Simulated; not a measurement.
Reaction (substitution at a C–Zn bond): `C[CH2][Zn][CH3]` + `O[SiH2]S[SiH2]Cl` → `CO[SiH2]S[SiH2]Cl` + `C[CH2][ZnH]`

Calculated with an electronic-structure code (gas phase, PBE0-D4/def2-TZVP geometries, no zero-point term in ΔE). CBS: MP2 limit from def2 TZ/QZ plus the TZ coupled-cluster correction, frozen cores. DFT in def2-TZVPP. B3LYP here is the variant with VWN-RPA as its local correlation; programs differ in this. Scalar relativity is left out up to krypton. Each species was taken in one conformer, which may not be the lowest.

```csv
level,ΔE (kcal/mol),difference from CCSD(T)/CBS
PBE-D4,20.6,-1.3
r2SCAN-D4,21.0,-0.9
PBE0-D4,20.3,-1.6
B3LYP-D4,18.5,-3.4
ωB97X-V,19.0,-2.9
ωB97M-V,20.2,-1.7
B2PLYP,21.1,-0.8
PBE,21.8,-0.1
r2SCAN,21.4,-0.5
PBE0,21.4,-0.5
B3LYP,20.4,-1.5
HF/def2-TZVPP,16.5,-5.4
MP2/def2-TZVPP,23.0,1.1
SCS-MP2/def2-TZVPP,20.9,-1.0
CCSD/def2-TZVPP,20.2,-1.7
CCSD(T)/def2-TZVPP,20.6,-1.3
HF/def2-QZVPP,16.5,-5.4
MP2/def2-QZVPP,23.8,1.9
SCS-MP2/def2-QZVPP,21.7,-0.2
HF/CBS(def2),16.5,-5.4
MP2/CBS(def2),24.3,2.4
CCSD/CBS(def2),21.5,-0.4
CCSD(T)/CBS,21.9,0
```

Largest T1 diagnostic among the species: 0.013.

The D4 term adds −1.9 kcal/mol with B3LYP and −1.1 kcal/mol with PBE0; it sums over pairs of atoms, weighted by their polarisabilities, and B3LYP, whose exchange is more repulsive, gets the larger term. In def2-TZVPP, CCSD(T) changes the Hartree–Fock value by +4.2 kcal/mol (the triples alone add +0.4 kcal/mol) and MP2 changes it by +6.6 kcal/mol.

CCSD(T)/CBS has its own doubt, a few kJ/mol, so smaller differences from it don't rank the levels.

Wall-clock times of runs on species here (9 to 13 atoms): PBE0-D4/def2-TZVPP single point (4 runs), 2 to 11 s each on 2 to 4 threads, plus one NVIDIA H100 GPU for one of the runs; PBE0-D4/def2-TZVP vibrational analysis (2 runs), 71 to 99 s each on 2 to 4 threads, plus one NVIDIA H100 GPU for one of the runs. They ran on AMD EPYC 7R13 or Arm Neoverse V2. The hosts and some GPUs were shared, so the times are rough. The program was a development build.
